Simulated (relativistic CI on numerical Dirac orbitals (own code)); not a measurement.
## Level scheme of At65+

Calculated at this level of theory: Dirac-Coulomb-Breit CI, KLI orbitals optimised for each configuration, a model potential for QED, unscaled Slater integrals (own radial code, finite nucleus).

CI space (outside the closed core [Ne]): 3s2 3p6 3d2, 3s2 3p5 3d3, 3s 3p6 3d3, 3s2 3p6 3d 4s, 3s2 3p6 3d 4p, 3s2 3p6 3d 4d, 3s2 3p5 3d2 4s, 3s2 3p6 3d 4f, 3s2 3p5 3d2 4p, 3s2 3p5 3d2 4d, 3s 3p6 3d2 4s, 3s2 3p6 4s2, 3p6 3d3 4p, 3s2 3p6 4s 4p, 3s 3p6 3d2 4p, 3s2 3p6 3d 5s, 3s2 3p6 3d 5d, 3s2 3p6 3d 5g, 3p6 3d4, 3p5 3d5, 3p5 3d4 4s, 3p6 3d3 4s, 3p5 3d3 4s2, 3s2 3p6 4s 4d, 3s2 3p5 4s2 4d, 3s2 3p6 4p2, 3s2 3p5 4s 4p2, 3s 3p6 3d 4s2, 3s 3p6 4s2 4p, 3s 3p6 4s2 4d. Double excitations out of closed p, d and f shells are left out; levels of such configurations are missing from the list, as are those of other unlisted configurations, and high levels can miss mixing partners. These lack a partner that the ground configuration has and come out too high: 3s2 3p5 3d2 4p, 3s2 3p5 3d2 4d.

The lowest level is 3s2 3p6 3d2 3F_2, with 71 % of that term; Hund's rules for 3s2 3p6 3d2 give 3F with J = 2, in agreement.

| No. | Configuration | Term | J | E (10³ cm⁻¹) | % | Landé g | Lifetime (s) |
| --- | --- | --- | --- | --- | --- | --- | --- |
| 1 | 3s2 3p6 3d2 | 3F | 2 | 0.0 | 71 | 0.764 |  |
| 2 | 3s2 3p6 3d2 | 3P | 0 | 239.4 | 66 |  | 3.16e-02 |
| 3 | 3s2 3p6 3d2 | 3F | 3 | 1135.4 | 100 | 1.067 | 3.81e-08 |
| 4 | 3s2 3p6 3d2 | 3P | 2 | 1238.0 | 50 | 1.157 | 8.07e-08 |
| 5 | 3s2 3p6 3d2 | 1G | 4 | 1270.8 | 74 | 1.048 | 5.42e-05 |
| 6 | 3s2 3p6 3d2 | 3P | 1 | 1290.2 | 100 | 1.485 | 6.48e-08 |
| 7 | 3s2 3p6 3d2 | 3F | 4 | 2348.8 | 74 | 1.169 | 2.92e-08 |
| 8 | 3s2 3p6 3d2 | 1D | 2 | 2436.3 | 47 | 1.195 | 2.81e-08 |
| 9 | 3s2 3p5 3d3 | 3D° | 2 | 2651.5 | 28 | 1.072 | 6.62e-11 |
| 10 | 3s2 3p6 3d2 | 1S | 0 | 2677.2 | 66 |  | 2.11e-08 |
| 11 | 3s2 3p5 3d3 | 5D° | 1 | 2712.0 | 25 | 1.017 | 4.30e-11 |
| 12 | 3s2 3p5 3d3 | 3P° | 0 | 2743.3 | 48 |  | 1.32e-08 |
| 13 | 3s2 3p5 3d3 | 3F° | 3 | 2751.2 | 25 | 1.047 | 1.55e-10 |
| 14 | 3s2 3p5 3d3 | 5F° | 3 | 3693.8 | 38 | 1.255 | 9.12e-11 |
| 15 | 3s2 3p5 3d3 | 5G° | 4 | 3749.3 | 34 | 1.178 | 1.66e-10 |
| 16 | 3s2 3p5 3d3 | 5S° | 2 | 3765.6 | 25 | 1.445 | 7.29e-11 |
| 17 | 3s2 3p5 3d3 | 5D° | 2 | 3799.5 | 42 | 1.151 | 3.19e-11 |
| 18 | 3s2 3p5 3d3 | 5D° | 1 | 3813.2 | 40 | 0.974 | 4.06e-11 |
| 19 | 3s2 3p5 3d3 | 3H° | 6 | 3826.2 | 42 | 1.096 | 2.91e-02 |
| 20 | 3s2 3p5 3d3 | 3G° | 5 | 3827.2 | 33 | 1.130 | 6.74e-11 |
| 21 | 3s2 3p5 3d3 | 3G° | 3 | 3839.1 | 43 | 1.035 | 7.63e-11 |
| 22 | 3s2 3p5 3d3 | 5D° | 0 | 3839.7 | 40 |  | 8.19e-11 |
| 23 | 3s2 3p5 3d3 | 3F° | 4 | 3846.1 | 28 | 1.057 | 6.54e-11 |
| 24 | 3s2 3p5 3d3 | 3G° | 4 | 3906.5 | 36 | 1.079 | 2.14e-10 |
| 25 | 3s2 3p5 3d3 | 3D° | 2 | 3926.0 | 33 | 1.200 | 8.75e-11 |
| 26 | 3s2 3p5 3d3 | 3S° | 1 | 3935.0 | 32 | 1.629 | 2.89e-11 |
| 27 | 3s2 3p5 3d3 | 3G° | 3 | 3938.5 | 26 | 1.125 | 4.97e-11 |
| 28 | 3s2 3p5 3d3 | 1H° | 5 | 3982.8 | 32 | 1.060 | 1.98e-10 |
| 29 | 3s2 3p5 3d3 | 3F° | 4 | 4111.5 | 43 | 1.208 | 2.20e-10 |
| 30 | 3s2 3p5 3d3 | 3P° | 2 | 4151.1 | 29 | 1.181 | 4.67e-12 |
| 31 | 3s2 3p5 3d3 | 3D° | 1 | 4232.0 | 44 | 0.748 | 5.24e-13 |
| 32 | 3s2 3p5 3d3 | 3G° | 3 | 4234.5 | 37 | 1.015 | 7.58e-13 |
| 33 | 3s2 3p5 3d3 | 3F° | 2 | 4259.0 | 48 | 0.850 | 4.94e-13 |
| 34 | 3s2 3p5 3d3 | 3G° | 3 | 4268.6 | 32 | 1.067 | 9.63e-13 |
| 35 | 3s2 3p5 3d3 | 3D° | 1 | 4522.0 | 39 | 0.956 | 3.89e-13 |
| 36 | 3s2 3p5 3d3 | 5F° | 4 | 4851.6 | 32 | 1.235 | 2.80e-10 |
| 37 | 3s2 3p5 3d3 | 5G° | 5 | 4893.3 | 47 | 1.206 | 4.99e-11 |
| 38 | 3s2 3p5 3d3 | 3D° | 2 | 4919.9 | 31 | 1.174 | 1.24e-10 |
| 39 | 3s2 3p5 3d3 | 5G° | 6 | 4928.6 | 49 | 1.171 | 3.97e-08 |
| 40 | 3s2 3p5 3d3 | 3I° | 7 | 4994.4 | 100 | 1.126 | 1.07e-07 |
| 41 | 3s2 3p5 3d3 | 3G° | 3 | 5004.0 | 24 | 1.146 | 9.15e-12 |
| 42 | 3s2 3p5 3d3 | 3G° | 5 | 5005.3 | 35 | 1.150 | 6.92e-11 |
| 43 | 3s2 3p5 3d3 | 3P° | 1 | 5015.0 | 61 | 1.475 | 3.55e-11 |
| 44 | 3s2 3p5 3d3 | 3F° | 4 | 5015.3 | 30 | 1.196 | 2.68e-11 |
| 45 | 3s2 3p5 3d3 | 3D° | 2 | 5018.9 | 32 | 1.365 | 7.07e-12 |

Energies count from the lowest computed level; ° marks odd parity; lifetimes are radiative, by E1, M1, E2, M2, E3 decay to levels of this space only.

The mean weight of the leading LS term, summed over parents, in these 45 levels is 45 %, and that of the leading jj configuration (from the same eigenvectors) 99 %, so jj coupling describes them better and the LS labels are nominal.

At this charge energies of transitions that change n are usually good to better than 1 %, and those within a shell (Δn = 0) to a few per cent.

LS names give the leading component of a level, which can be under half, so a name can repeat, a term be missing and a line seem to break the LS rules.

The calculation behind this took 3.1 s on one thread of Arm Neoverse V1. The host was shared with other jobs, which can slow a run.
